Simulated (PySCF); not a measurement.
These are TPSSh-D3(BJ)/def2-TZVP // B3LYP-D3(BJ)/def2-SVP run with PySCF values and carry that method's errors. Gas-phase values, no solvent. One relaxed conformer stands for a flexible species; it need not be the lowest. Excitations are Tamm–Dancoff values on a coarser integration grid. The basis has no diffuse functions, so Rydberg states are missing or too high.

Reference species (SMILES): `[nH]1ccc(=O)cc1` (neutral, multiplicity 1).

```json
{
 "S1 oscillator strength": "0.000",
 "S1 excitation (TDA)": "4.04 eV",
 "HOMO–LUMO gap": "4.71 eV",
 "LUMO": "-0.94 eV"
}
```

Changed species: `Oc1ccncc1` (H–O–C–C torsion 0°).

Give the shifts of the S1 oscillator strength, S1 excitation (TDA), HOMO–LUMO gap and LUMO.

the S1 oscillator strength is nearly the same; the S1 excitation (TDA) rises by 0.91 eV, to 4.95 eV; the HOMO–LUMO gap increases by 0.94 eV, to 5.65 eV; the LUMO hardly moves.
